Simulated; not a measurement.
Q: Species: neutral protactinium. Configuration: [Rn] 5f2 6d1 7s2. Calculated with a radial shooting solver on a logarithmic mesh with Libxc functionals: scalar-relativistic Kohn-Sham, BLYP, spin-polarised, spherical densities, finite nucleus; open shells are filled with parallel spins first (spin-orbit coupling, left out, can overturn this in heavy ions); Fermi nuclear charge, rms radius 5.6995 fm. Some entries of the table are withheld. Estimate them.

| orbital | occ. | eigenvalue (Ry) | <1/r> (bohr^-1) | <r^2> (bohr^2) |
|---|---|---|---|---|
| 1s down | 1 | -8297.820 | 120.2 | 0.0002701 |
| 1s up | 1 | -8297.820 | 120.2 | 0.0002701 |
| 2s up | 1 | -1545.179 | 28.33 | 0.004041 |
| 2s down | 1 | -1545.178 | 28.33 | 0.004041 |
| 2p up | 3 | -1289.419 | 23.82 | 0.003591 |
| 2p down | 3 | -1289.418 | 23.82 | 0.003591 |
| 3s up | 1 | -388.6072 | 10.46 | 0.02588 |
| 3s down | 1 | -388.5961 | 10.46 | 0.02588 |
| 3p up | 3 | -317.3643 | 9.182 | 0.02762 |
| 3p down | 3 | -317.3528 | 9.182 | 0.02762 |
| 3d up | 5 | -254.2733 | 8.530 | 0.02299 |
| 3d down | 5 | -254.2641 | 8.531 | 0.02298 |
| 4s up | 1 | -98.22641 | 4.559 | 0.1199 |
| 4s down | 1 | -98.21827 | 4.559 | 0.1199 |
| 4p up | 3 | -74.92958 | 4.023 | 0.1396 |
| 4p down | 3 | -74.92270 | 4.022 | 0.1396 |
| 4d up | 5 | -51.05486 | 3.633 | 0.1527 |
| 4d down | 5 | -51.04737 | 3.633 | 0.1527 |
| 4f up | 7 | -25.61706 | 3.287 | 0.1539 |
| 4f down | 7 | -25.60560 | 3.287 | 0.1539 |
| 5s up | 1 | -21.61599 | 2.044 | 0.5203 |
| 5s down | 1 | -21.57598 | 2.046 | 0.5195 |
| 5p up | 3 | -14.46782 | 1.765 | 0.6624 |
| 5p down | 3 | -14.41443 | 1.767 | 0.6609 |
| 5d up | 5 | -6.84533 | 1.456 | 0.9356 |
| 5d down | 5 | -6.77645 | 1.459 | 0.9327 |
| 6s up | 1 | -3.36914 | 0.8716 | 2.543 |
| 6s down | 1 | -3.28220 | 0.8707 | 2.549 |
| 6p up | 3 | -1.66015 | 0.6931 | 3.907 |
| 6p down | 3 | -1.58016 | 0.6903 | 3.943 |
| 7s up | 1 | -0.30643 | 0.3063 | 18.98 |
| 7s down | 1 | -0.27545 | 0.2962 | 20.28 |
| 5f up | 2 | -0.18575 | 0.8524 | 3.326 |
| 6d up | 1 | -0.17985 | (1) | 12.90 |
| 6d down | 0 | -0.13262 | (2) | 14.93 |
| 5f down | 0 | -0.10534 | 0.8431 | 3.603 |
| 7p up | 0 | (3) | (4) | 44.92 |
| 7p down | 0 | (5) | (6) | 49.99 |

A: 
(1) 6d up <1/r> (bohr^-1): 0.3957
(2) 6d down <1/r> (bohr^-1): 0.3752
(3) 7p up eigenvalue (Ry): -0.08143
(4) 7p up <1/r> (bohr^-1): 0.2003
(5) 7p down eigenvalue (Ry): -0.06985
(6) 7p down <1/r> (bohr^-1): 0.1898

Run time: the run behind this needed 0.31 s of wall time on one thread (processor not recorded).
